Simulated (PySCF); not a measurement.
Start geometry of `[O-][N+](=O)c1ccc(cc1)Br` from GFN2-xTB (Å):
```
atom  x, y, z in Å
O1    -2.9282    0.9498    0.4693
N2    -2.3538   -0.0823    0.2010
O3    -2.8927   -1.1535    0.0294
C4    -0.9159   -0.0319    0.0761
C5    -0.2571    1.1773    0.2678
C6     1.1171    1.2259    0.1499
C7     1.8122    0.0634   -0.1578
Br8    3.6997    0.1299   -0.3199
C9     1.1573   -1.1466   -0.3485
C10   -0.2171   -1.1938   -0.2316
H11   -0.8296    2.0604    0.5068
H12    1.6479    2.1537    0.2944
H13    1.7189   -2.0367   -0.5849
H14   -0.7594   -2.1160   -0.3741
```

**Question.** What comes out of this run: PBE0-D3(BJ)/def2-SVP geometry optimisation, gas phase in PySCF 2.14.0?

**Answer.** 
```
atom  x, y, z in Å
O1    -3.385    0.746    0.466
N2    -2.813   -0.297    0.239
O3    -3.351   -1.370    0.083
C4    -1.349   -0.257    0.147
C5    -0.693    0.954    0.347
C6     0.693    0.992    0.258
C7     1.394   -0.182   -0.032
Br8    3.269   -0.130   -0.157
C9     0.726   -1.393   -0.231
C10   -0.660   -1.430   -0.139
H11   -1.278    1.846    0.569
H12    1.233    1.927    0.411
H13    1.291   -2.298   -0.456
H14   -1.220   -2.354   -0.287
```

The energy falls by 0.66 kcal/mol over 8 energy and gradient evaluations, the largest force component goes from 0.0132 to 4.1e-04 Eh/bohr, and the atoms move by 0.017 Å rms after alignment. The bond that changes most is N2–C4 (nitro nitrogen to aromatic carbon bearing nitrogen), which lengthens by 0.024 Å. Bonds longer at the end by more than 0.005 Å: 9 of 14; shorter: 1. Rotational constants go from 4015, 380.0, 347.2 to 3989, 378.4, 345.6 MHz. The orientation of the end geometry is arbitrary; only internal coordinates are fixed.

The run used 178 basis functions and 56 SCF cycles in all. The run took 2.6 min on Arm Neoverse V2, one thread, no GPU, on a shared host, and the process peaked at 0.82 GiB of memory.

No frequency check.
